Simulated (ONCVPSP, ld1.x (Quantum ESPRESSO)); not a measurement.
## Pseudopotentials across the periodic table

Generated with ld1.x 7.5 (TM, RRKJ, ultrasoft, PAW), atompaw 4.2 or ONCVPSP 4.0.1. The cutoff is in Ry: for ld1.x and atompaw files where the sum of valence levels is converged to 10 mRy in a Bessel basis, for ONCV files where the hardest occupied wave has 1 mHa per electron of residual kinetic energy. The error is the largest all-electron minus pseudo excitation energy over each file’s own four to seven test configurations (ionisations up to +4, promotions, holes and added fractions of an electron), all of which were solved. The labels leave out finer settings (local radius, basis sizes, second energies), which also bear on the numbers. Spin-polarised tests are not counted. The rows are a selection from randomly drawn settings: files with unsolved tests, undetermined cutoffs or missed reference levels are left out.

A true bound ghost makes a file unfit for plane-wave use even where its test errors are small: the radial tests pick states by their node count and pass the ghost by.

| element | potential | cutoff (Ry) | largest error (meV) | bound ghosts |
| --- | --- | --- | --- | --- |
| Co | PAW, LDA (PZ), scalar-relativistic, rc 1.25/1.55/1.20 (spd), local smoothed, core correction yes, reference 3s2 3p6 3d7 4s0 4p0 | 80 | -23 | none |
| Ru | ONCV, PBE, scalar-relativistic, rc 1.65/1.75/1.45 (spd), local smoothed, core correction yes, reference 4s2 4p6 4d7 5s1, qcut 8.8/9.8/7.5, projectors 2/2/2 | 56 | -65 | none |
| Cd | ONCV, PBE, fully relativistic, rc 1.65/1.70/1.05 (spd), local smoothed, core correction yes, reference 4s2 4p6 4d10 5s1 5p1, qcut 7.6/9/10.2, projectors 2/2/2 | 78 | -49 | none |
| Sn | PAW, PW91, scalar-relativistic, rc 2.40/2.20/1.60 (spd), local smoothed, core correction yes, reference 4d10 5s2 5p2 | 55 | -53 | none |
| Re | TM, LDA (PZ), scalar-relativistic, rc 2.80/2.50/1.75 (spd), local s, core correction yes, reference 5d5.5 6s1.5 6p0 | 35 | -875 | none |
| Es | ONCV, PBE, scalar-relativistic, rc 2.10/2.15/2.10/1.10 (spdf), local f, core correction no, reference 5f11 6s2 6p6 7s2, qcut 6.7/6.4/3.8/9.7, projectors 2/1/2/0 | 418 | -120 | s, p |

(1) Fill in the row for Hf: TM, PBE, scalar-relativistic, rc 1.05/1.40/2.85 (spd), local s, core correction no, reference 5s2 5p6 5d1 6s0 6p0.

(2) Fill in the row for Ti: ONCV, LDA (Perdew-Wang 92), scalar-relativistic, rc 1.55/0.95/2.55/2.00 (spdf), local smoothed, core correction yes, reference 3s2 3p6 3d2 4s2, qcut 6.8/7.9/5.5/5.2, projectors 2/1/2/1.

(3) Fill in the row for Be: ONCV, PBE, scalar-relativistic, rc 0.75/0.60 (sp), local smoothed, core correction no, reference 1s2 2s0.5, qcut 20.7/13.3, projectors 2/2.

Answers

(1) cutoff 100 Ry, largest error +229 meV, bound ghosts: none.

(2) cutoff 65 Ry, largest error +397 meV, bound ghosts: none.

(3) cutoff 242 Ry, largest error +542 meV, bound ghosts: none.

Timing: 9 timed runs behind this took 2.1 to 4.9 s of wall time each (median 2.9 s), on one thread (processor not recorded).
